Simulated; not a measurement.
Reaction (formal exchange of groups at the Si–O bond): `O[SiH2]O[SiH2]S` + `OCF` → `OC(F)[SiH2]S` + `O[SiH2]O`

Calculated with an electronic-structure code (gas phase, PBE0-D4/def2-TZVP geometries, no zero-point term in ΔE). CCSD(T)/CBS adds triple-zeta CCSD(T) − MP2 to the extrapolated MP2 energy (def2 sets, frozen cores). Functionals use def2-TZVPP. B3LYP here is the variant with VWN-RPA as its local correlation; programs differ in this. One conformer a species, not always the lowest.

| level | ΔE (kJ/mol) | difference from CCSD(T)/CBS |
| --- | --- | --- |
| PBE-D4 | 118.3 | -20.9 |
| r2SCAN-D4 | 133.3 | -5.9 |
| PBE0-D4 | 129.8 | -9.4 |
| B3LYP-D4 | 139.3 | 0.1 |
| ωB97X-V | 135.5 | -3.7 |
| ωB97M-V | 134.5 | -4.7 |
| B2PLYP | 140.1 | 0.9 |
| PBE | 116.3 | -22.9 |
| r2SCAN | 132.6 | -6.6 |
| PBE0 | 127.7 | -11.5 |
| B3LYP | 136.1 | -3.1 |
| HF/def2-TZVPP | 166.7 | 27.5 |
| MP2/def2-TZVPP | 142.8 | 3.6 |
| SCS-MP2/def2-TZVPP | 146.5 | 7.3 |
| CCSD/def2-TZVPP | 144.0 | 4.8 |
| CCSD(T)/def2-TZVPP | 139.8 | 0.6 |
| HF/def2-QZVPP | 168.9 | 29.7 |
| MP2/def2-QZVPP | 143.2 | 4.0 |
| SCS-MP2/def2-QZVPP | 146.8 | 7.6 |
| HF/CBS(def2) | 169.2 | 30.0 |
| MP2/CBS(def2) | 142.2 | 3.0 |
| CCSD/CBS(def2) | 143.4 | 4.2 |
| CCSD(T)/CBS | 139.2 | 0 |

Largest T1 diagnostic among the species: 0.012.

From PBE to PBE0 (25 % exact exchange), in def2-TZVPP and without D4, ΔE moves by +11.4 kJ/mol. The D4 term adds +3.2 kJ/mol with B3LYP and +2.0 kJ/mol with PBE0; it sums over pairs of atoms, weighted by their polarisabilities, and B3LYP, whose exchange is more repulsive, gets the larger term. In def2-TZVPP, CCSD(T) changes the Hartree–Fock value by −26.8 kJ/mol (the triples alone add −4.2 kJ/mol) and MP2 changes it by −23.9 kJ/mol.

CCSD(T)/CBS has its own doubt, a few kJ/mol and more with outer-core shells, so smaller differences from it don't rank the levels.

Wall times of runs on species here (6 to 11 atoms): PBE-D4/def2-TZVPP single point (4 runs), 0.85 to 4.1 s each; B3LYP-D4/def2-TZVPP single point (4 runs), 1.1 to 5.5 s each; B97M-V/def2-TZVPP single point (3 runs), 2.7 to 12 s each; wB97M-V/def2-TZVPP single point (4 runs), 3.1 to 12 s each; PBE0-D4/def2-TZVP relaxation (4 runs), 6 to 44 s each; CCSD(T)/def2-TZVPP single point (4 runs), 7.5 s to 2.2 min each. They ran on 2 to 4 threads of various Arm Neoverse and Intel Xeon processors (where recorded). Some hosts were shared, and the program was a development build.
